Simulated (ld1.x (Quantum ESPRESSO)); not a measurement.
**Scattering properties, PAW potential for Re (Z = 75)**

```json
{"Element": "rhenium (Re)", "Generator": "ld1.x (Quantum ESPRESSO) 7.5", "Type": "PAW", "Functional": "PBE", "Relativity": "scalar-relativistic", "Frozen core": "[Xe]", "Valence charge": "21", "Reference configuration": "4f14 5d5 6s2 6p0", "Partial waves": "6s (bound): rcut 2.00, rcutus 2.70 bohr; 6s channel at 0.15 Ry: rcut 2.00, rcutus 2.70 bohr; 6p (bound, empty): rcut 2.20, rcutus 2.95 bohr; 6p channel at 1.1 Ry: rcut 2.20, rcutus 2.95 bohr; 5d (bound): rcut 1.45, rcutus 1.85 bohr; 5d channel at -0.05 Ry: rcut 1.45, rcutus 1.85 bohr; 4f (bound): rcut 0.70, rcutus 0.85 bohr; 4f channel at -2.15 Ry: rcut 0.70, rcutus 0.85 bohr", "Local potential": "all-electron potential smoothed inside 0.75 bohr (lloc = -2)", "Core correction": "Bessel-smoothed model core inside 0.75 bohr", "Augmentation charge": "BESSEL, radius 0.50 bohr"}
```

The phase is arctan(r·u′/u) with u = r·R(r), unwrapped; energies in Ry, scanned from -5 to 5 Ry. A pole is an energy at which the radial function vanishes at the test radius. The pseudo phase is shifted by a multiple of π to meet the all-electron one at the reference energy, and phase errors are pseudo minus all-electron; the curves can meet again beyond the range given. Levels narrower than the energy grid can be missing from the lists of poles.

For each channel, where are the poles, and over which energies does the pseudopotential scatter like the atom?

| channel | radius (bohr) | reference energy (Ry) | poles, all-electron | poles, pseudo | unbroken range about the reference energy with phases within 0.05 rad | phase error 1 Ry above the reference energy (rad) |
| --- | --- | --- | --- | --- | --- | --- |
| s | 3.20 | -0.44 | 0.59 | -3.49, 0.59 | -3.5 to 2.9 | -0.000 |
| p | 3.20 | -0.10 | -3.44, 1.74 | 1.74, 3.09 | -3.4 to 2.6 | -0.000 |
| d | 3.20 | -0.39 | -0.18, 3.82 | -0.18, 3.78 | the whole range | -0.000 |
| f | 3.20 | -3.11 | -3.11, 2.61 | -3.11, 2.58 | below 3.9 | -0.000 |

Note: ghost state, extra bound levels that the all-electron valence spectrum of the same l lacks: p at -487.6 eV (s not tested). A true bound ghost makes a file unfit for plane-wave use. Its overlap operator is not positive definite in a basis up to 400 Ry (lowest eigenvalue s -0.28), so the file is unfit for use: the generalised eigenproblem breaks down once the basis is large enough, and its test numbers describe a broken file.

Phases in the d channel:

```
E (Ry)  all-electron  pseudo
 -5.00         1.431   1.431
 -4.74         1.427   1.427
 -4.48         1.422   1.422
 -4.22         1.418   1.418
 -3.96         1.413   1.413
 -3.70         1.407   1.407
 -3.44         1.401   1.401
 -3.18         1.394   1.394
 -2.92         1.385   1.385
 -2.66         1.376   1.376
 -2.40         1.365   1.365
 -2.14         1.351   1.351
 -1.88         1.334   1.334
 -1.62         1.312   1.312
 -1.36         1.279   1.279
 -1.10         1.227   1.227
 -0.84         1.112   1.112
 -0.58         0.570   0.570
 -0.32        -1.368  -1.368
 -0.06        -1.661  -1.661
  0.20        -1.770  -1.770
  0.46        -1.856  -1.856
  0.72        -1.956  -1.956
  0.98        -2.108  -2.109
  1.24        -2.402  -2.405
  1.50        -3.035  -3.042
  1.76        -3.810  -3.818
  2.02        -4.215  -4.220
  2.28        -4.404  -4.407
  2.54        -4.509  -4.511
  2.80        -4.575  -4.578
  3.06        -4.623  -4.625
  3.32        -4.659  -4.662
  3.58        -4.688  -4.692
  3.84        -4.714  -4.718
  4.10        -4.737  -4.742
  4.36        -4.760  -4.766
  4.62        -4.783  -4.791
  4.88        -4.808  -4.819
```

Run time: the run behind this took 8.1 s (wall time) on one thread (processor not recorded).
